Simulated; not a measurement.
Cost and result up the ladder for SnHMe2(OSiMe3) (C₅H₁₆OSiSn) (24 atoms). Total charge 0; singlet. Geometry: PBE-D4/def2-SVP.

```xyz
24

Sn    0.080    1.403   -1.274
H    -1.591    1.099   -1.667
C     0.431    3.425   -0.594
H    -0.256    3.658    0.241
H     0.266    4.147   -1.418
H     1.476    3.506   -0.238
C     1.432    0.758   -2.836
H     1.233   -0.302   -3.081
H     2.473    0.859   -2.475
H     1.298    1.375   -3.747
O     0.550    0.267    0.327
Si   -0.259   -1.037    1.011
C    -1.876   -0.458    1.806
C     0.881   -1.770    2.322
C    -0.651   -2.335   -0.313
H    -2.409   -1.296    2.303
H    -2.564   -0.026    1.049
H    -1.682    0.322    2.572
H     1.133   -1.012    3.092
H     0.408   -2.635    2.834
H     1.832   -2.117    1.868
H    -1.323   -1.923   -1.095
H     0.276   -2.688   -0.811
H    -1.157   -3.222    0.124
```

The program on 2 threads of AMD EPYC 7R13 on a shared host and a share (18 GiB) of an NVIDIA H100 80GB HBM3. Times are rough, and most runs start from the orbitals of an earlier one. CAM-B3LYP-D4/def2-TZVP serves as the yardstick here, not as an exact answer. Differences are given only for rows in sets of like size (and for xTB, whose basis is part of the method), since another set adds its own error. Binding counts from free atoms at the same level (Sn triplet, H doublet, C triplet, O triplet, Si triplet; other spins of the atoms weren't run), without zero-point energy or a counterpoise term.

In the def2 sets Sn takes a core potential, while STO-3G treats all electrons; there is no spin–orbit coupling. Correlated methods freeze 15 core orbitals; core or outer-core shells of Sn are correlated, in sets that lack core-valence functions.

Correlated methods converge slowly with the basis.

```tsv
level	functions	binding energy per atom (eV)	difference from CAM-B3LYP-D4/def2-TZVP (eV)
PBE0-D4/def2-SVP	208	3.86	–
r2SCAN-D4/def2-TZVP (with forces)	369	3.86	-0.01
PBE-D4/def2-SVP	208	3.89	–
CCSD(T)/def2-TZVP	369	3.73	-0.14
PBE0-D4/def2-TZVP	369	3.85	-0.02
HF/STO-3G	82	3.73	–
HF/def2-TZVP (with forces)	369	2.89	-0.97
PBE-D4/def2-TZVP	369	3.89	0.03
r2SCANh-D4/def2-TZVP	369	3.84	-0.02
CAM-B3LYP-D4/def2-TZVP	369	3.87	0.00
```

Estimate how long each takes.

PBE-D4/def2-SVP 2.1 s; HF/STO-3G 2.3 s; PBE0-D4/def2-SVP 2.5 s; r2SCANh-D4/def2-TZVP 3.3 s; PBE0-D4/def2-TZVP 3.4 s; HF/def2-TZVP (with forces) 3.8 s; r2SCAN-D4/def2-TZVP (with forces) 4.5 s; PBE-D4/def2-TZVP 4.6 s; CAM-B3LYP-D4/def2-TZVP 4.8 s; CCSD(T)/def2-TZVP 19 s. On shared hardware such times vary by a factor of up to 3.
